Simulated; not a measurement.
Species: neutral tin. Configuration: [Kr] 4d10 5s1.75 5p2 6s0.25 (fractional occupations, a model configuration).

All-electron calculation, scalar-relativistic Kohn-Sham, revPBE, spin-polarised, spherical densities, finite nucleus; open shells are filled with parallel spins first (spin-orbit coupling, left out, can overturn this in heavy ions); Fermi nuclear charge, rms radius 4.6519 fm. Program: a radial shooting solver on a logarithmic mesh with Libxc functionals.

Energy parts (hartree):
part                        energy
total                  -6177.21636
kinetic                 6449.17353
electron-nucleus      -14935.03610
Hartree                 2473.64226
exchange-correlation    -164.99605

Orbitals (lengths in bohr, moments of r in powers of bohr; r(max) is where P^2 peaks; r(90%) holds 90 % of the orbital's charge):
orbital  occ.  eigenvalue (hartree)      <r>     <r^2>   r(max)  r(90%)
1s up       1             -1066.270  0.02905  0.001143  0.01877  0.0522
1s down     1             -1066.268  0.02905  0.001143  0.01877  0.0522
2s up       1             -161.0061   0.1255   0.01857   0.1061   0.194
2s down     1             -161.0057   0.1255   0.01857   0.1061   0.194
2p up       3             -144.5320   0.1096   0.01466  0.08495   0.178
2p down     3             -144.5309   0.1096   0.01466  0.08495   0.178
3s up       1             -31.10542   0.3393    0.1316   0.3075   0.499
3s down     1             -31.10416   0.3393    0.1316   0.3075   0.499
3p up       3             -25.72184   0.3377    0.1323   0.3009   0.507
3p down     3             -25.72043   0.3377    0.1323   0.3010   0.507
3d up       5             -17.43816   0.3146    0.1175   0.2511   0.496
3d down     5             -17.43691   0.3146    0.1175   0.2511   0.496
4s up       1              -4.96486   0.8188    0.7585   0.7457    1.18
4s down     1              -4.96221   0.8187    0.7582   0.7458    1.18
4p up       3              -3.33955   0.8862    0.8976   0.7886    1.30
4p down     3              -3.33662   0.8855    0.8958   0.7887    1.30
4d up       5              -0.99408    1.102     1.447   0.8872    1.72
4d down     5              -0.98573    1.092     1.417   0.8866    1.70
5s up       1              -0.44358    2.380     6.444    2.024    3.52
5s down  0.75              -0.38533    2.363     6.390    1.987    3.52
5p up       2              -0.18574    3.094     11.09    2.528    4.69
5p down     0              -0.12568    3.211     12.10    2.515    4.97
6s up    0.25              -0.03536    8.381     81.41    6.809    12.8

The highest occupied level is 6s up at -0.962 eV. The configuration is held as typed, so some empty levels lie below it. The spin density at the nucleus is 8.932 e/bohr^3 (1s -0.100, 2s 0.077, 3s 0.021, 4s 0.133, 5s 8.121, 6s 0.680). The electron density at the nucleus is 1.967e+05 e/bohr^3 (large components only).

Timing: the run behind this took 0.28 s (wall time) on one thread (processor not recorded).
